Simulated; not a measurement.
GeC₆⁺, 7 atoms. Hardware: 4 threads of Arm Neoverse V1 on a shared host.

Correlated methods freeze 15 core orbitals; core or outer-core shells of Ge are correlated, in sets that lack core-valence functions.

**Question.** How many basis functions does each of these runs have, and roughly what does it cost? PBE0-D4/def2-TZVP, charge 0 triplet at the geometry of the charge 1 doublet, energy; r2SCAN-D4/def2-TZVP, charge 1 doublet, energy, from earlier orbitals; B2PLYP/def2-TZVP, charge 0 singlet at the geometry of the charge 1 doublet, energy, from earlier orbitals; PBE-D4/def2-TZVP, charge 1 doublet, energy and forces, from earlier orbitals; PBE0-D4/def2-TZVP, charge 1 doublet, energy, from earlier orbitals; RPA@PBE/def2-TZVP, charge 1 doublet, energy, from earlier orbitals; BHLYP-D4/def2-TZVP, charge 1 doublet, energy, from earlier orbitals; B2PLYP/def2-TZVP, charge 1 doublet, energy, from earlier orbitals; MP2/def2-TZVP, charge 1 doublet, energy, from earlier orbitals; PBE-D4/def2-TZVP, charge 0 triplet at the geometry of the charge 1 doublet, energy, from earlier orbitals; HF/STO-3G, charge 1 doublet, energy; PBE0-D4/def2-SVP, charge 1 doublet, relaxation, 18 steps.

**Answer.** Other jobs shared the machine, so times can vary by a factor of up to 3. A dash marks memory too small to be measured apart from the calling script's.

```
                                                                                                      run  functions  fitting or Cholesky vectors  wall time  peak host memory (GiB)
                                                                      HF/STO-3G, charge 1 doublet, energy         48                          602      0.4 s                       –
                             PBE-D4/def2-TZVP, charge 1 doublet, energy and forces, from earlier orbitals        234                         1438        5 s                       –
B2PLYP/def2-TZVP, charge 0 singlet at the geometry of the charge 1 doublet, energy, from earlier orbitals        234                         1507      6.5 s                    0.67
PBE-D4/def2-TZVP, charge 0 triplet at the geometry of the charge 1 doublet, energy, from earlier orbitals        234                         1438        7 s                       –
                                       RPA@PBE/def2-TZVP, charge 1 doublet, energy, from earlier orbitals        234                         1507        9 s                    0.74
                                           MP2/def2-TZVP, charge 1 doublet, energy, from earlier orbitals        234                         1507      9.5 s                    0.75
                                       PBE0-D4/def2-TZVP, charge 1 doublet, energy, from earlier orbitals        234                         1481      9.5 s                    0.95
                                     r2SCAN-D4/def2-TZVP, charge 1 doublet, energy, from earlier orbitals        234                         1438       11 s                       –
                      PBE0-D4/def2-TZVP, charge 0 triplet at the geometry of the charge 1 doublet, energy        234                         1481       12 s                    0.92
                                        B2PLYP/def2-TZVP, charge 1 doublet, energy, from earlier orbitals        234                         1507       13 s                    0.83
                                      BHLYP-D4/def2-TZVP, charge 1 doublet, energy, from earlier orbitals        234                         1786       20 s                     1.4
                                                 PBE0-D4/def2-SVP, charge 1 doublet, relaxation, 18 steps        116                         1339       46 s                       –
```
